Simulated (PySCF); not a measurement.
AlFH₄O₃, neutral, multiplicity 1. Atoms are numbered in the order given.

```xyz
9

Al     0.1962    -0.1242    -0.1283
F      1.2834     1.1198     0.1996
O      0.6703    -1.7265     0.2191
H      1.4523    -1.9487     0.7304
O     -0.9571     0.1294    -1.3896
H     -0.9953    -0.3574    -2.2157
O     -1.1866     0.5596     1.1090
H     -1.8659     0.7116     0.4199
H     -0.9049     1.4318     1.4301
```
Charge 0, spin multiplicity 1.

Coordinates come from a B3LYP-D3(BJ)/def2-SVP optimisation. The structure was generated by enumeration; whether it is a known compound was not checked. Other conformers were not sampled.

All values below come from B3LYP/pcSseg-1 in PySCF.

GIAO shieldings, no solvent; atoms listed in one row are averaged. δ = σ(ref) − σ: ¹⁹F against CFCl3 (σ = 161.7 ppm); ¹⁷O against H2O (σ = 333.8 ppm); ¹H against TMS (σ = 31.68 ppm), references at their B3LYP-D3(BJ)/def2-TZVP geometries, non-relativistic.

Computed chemical shifts:
```json
[
 {"nucleus": "¹⁹F", "atoms": "F2", "count": "1", "δ (ppm)": "-213.4"},
 {"nucleus": "¹⁷O", "atoms": "O7", "count": "1", "δ (ppm)": "46.1"},
 {"nucleus": "¹⁷O", "atoms": "O3", "count": "1", "δ (ppm)": "7.0"},
 {"nucleus": "¹⁷O", "atoms": "O5", "count": "1", "δ (ppm)": "3.4"},
 {"nucleus": "¹H", "atoms": "H8", "count": "1", "δ (ppm)": "4.90"},
 {"nucleus": "¹H", "atoms": "H9", "count": "1", "δ (ppm)": "3.36"},
 {"nucleus": "¹H", "atoms": "H4", "count": "1", "δ (ppm)": "1.22"},
 {"nucleus": "¹H", "atoms": "H6", "count": "1", "δ (ppm)": "0.99"}
]
```
